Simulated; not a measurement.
A set of 12 reactions (group exchange), with CCSD(T)/CBS values in kJ/mol:

```
                                                                       reaction     ΔE
                          `[GeH3][I]` + `C#[C][AlH2]` → `C#[C][AlH][GeH3]` + HI   51.4
`[SiH3][SiH]1BC1` + `N[SiH](N)[SiH3]` → `N[Si](N)([SiH3])[SiH3]` + `B1C[SiH2]1`   15.6
                               `ClB[TeH]` + `BC[SiH3]` → `BC([SiH3])BCl` + H₂Te   26.1
                              `OC(F)([SiH3])CF` + `BN` → `NBCF` + `OC(F)[SiH3]`  -16.9
                         `C[S][AlH][CH2]F` + `C=CF` → `F/C=C\CF` + `C[S][AlH2]`    4.2
                                          `C#COC[SiH3]` + CH₄ → `C#COCC` + SiH₄   11.2
            `C[S][AlH][CH2]F` + `Brc1ccccc1` → `F[CH2][AlH][Br]` + `CSc1ccccc1`  -72.4
                            `[F][InH][SeH]` + `CCl` → `C[SeH]` + `[F][InH][Cl]`  -19.0
                          `B[CH2][Zn][CH3]` + `C=O` → `[CH3][Zn][CH2]C=O` + BH₃   48.7
        `O[SiH2]C(F)[TeH]` + `[SiH3][SnH3]` → `O[SiH2][SnH2][SiH3]` + `FC[TeH]`  -25.1
                                    `CCB(N)O` + `CCCCOC` → `CCB(O)OC` + `CCCCN`  -24.8
                `C=[C](F)[GeH2][CH3]` + `CCN` → `[CH3][GeH2][CH2]N` + `C=C(C)F`   -8.5
```

Calculated with an electronic-structure code (gas phase, PBE0-D4/def2-TZVP geometries, no zero-point term in ΔE). CCSD(T)/CBS is the MP2 limit (def2-TZVPP, def2-QZVPP) plus CCSD(T) − MP2 in def2-TZVPP, frozen cores. This one scheme is used for every species. Functionals use def2-TZVPP. Elements past krypton have def2 core potentials. For Br, Ge, I, In, Se, Sn, Te outer-core shells are correlated without core-valence functions, which leaves a few kJ/mol of doubt a bond. Scalar relativity is left out up to krypton. Each species was taken in one conformer, which may not be the lowest.

Task: Give the mean, mean absolute and largest difference (level minus CCSD(T)/CBS, kJ/mol) for: PBE0-D4, ωB97X-V, ωB97M-V, r2SCAN, PBE0, HF/def2-TZVPP, MP2/def2-TZVPP, SCS-MP2/def2-TZVPP, CCSD(T)/def2-TZVPP, HF/def2-QZVPP, MP2/def2-QZVPP, HF/CBS(def2), MP2/CBS(def2), CCSD/CBS(def2). (An estimate is asked.)

Result: Computed: 
| level | mean | mean absolute | largest |
| --- | --- | --- | --- |
| PBE0-D4 | -1.6 | 2.4 | -4.5 |
| ωB97X-V | -1.1 | 2.5 | -7.2 |
| ωB97M-V | -0.4 | 2.1 | -8.8 |
| r2SCAN | -0.5 | 1.5 | -3.7 |
| PBE0 | -1.4 | 2.9 | -6.7 |
| HF/def2-TZVPP | -2.2 | 7.9 | 20.5 |
| MP2/def2-TZVPP | 0.2 | 2.1 | 6.1 |
| SCS-MP2/def2-TZVPP | 0.1 | 2.7 | 6.8 |
| CCSD(T)/def2-TZVPP | -0.4 | 2.4 | -4.6 |
| HF/def2-QZVPP | -2.3 | 8.2 | 21.7 |
| MP2/def2-QZVPP | 0.4 | 2.0 | 9.2 |
| HF/CBS(def2) | -2.3 | 8.2 | 21.9 |
| MP2/CBS(def2) | 0.6 | 2.2 | 10.7 |
| CCSD/CBS(def2) | -0.7 | 1.2 | -2.1 |

The largest T1 diagnostic in the set is 0.015, for `C=O` (customary mark 0.02).

CCSD(T)/CBS is a level of theory with its own doubt, and the functionals carry their triple-zeta basis error, so these figures describe this set and don't rank the functionals.

Wall-clock times of runs on species here (2 to 18 atoms): PBE0-D4/def2-TZVPP single point (47 runs), 0.25 to 9 s each on 2 to 4 threads, plus one NVIDIA H100 GPU for 6 of the runs; B97M-V/def2-TZVPP single point (33 runs), 0.9 to 15 s each on 2 to 4 threads, plus one NVIDIA H100 GPU for 2 of the runs; CCSD(T)/def2-QZVPP single point (9 runs), 2.6 to 28 s each on 2 threads, plus one NVIDIA H100 GPU for one of the runs; MP2/def2-QZVPP single point (36 runs), 3.3 to 37 s each on 2 to 4 threads, plus one NVIDIA H100 GPU for 5 of the runs; PBE0-D4/def2-TZVP relaxation (47 runs), 0.85 s to 1.7 min each on 2 to 4 threads, plus one NVIDIA H100 GPU for 6 of the runs; PBE0-D4/def2-TZVP vibrational analysis (32 runs), 1.5 s to 3.4 min each on 2 to 4 threads, plus one NVIDIA H100 GPU for one of the runs. They ran on various AMD EPYC, Arm Neoverse and Intel Xeon processors (where recorded). Some hosts and some GPUs were shared with other jobs. The program was a development build.
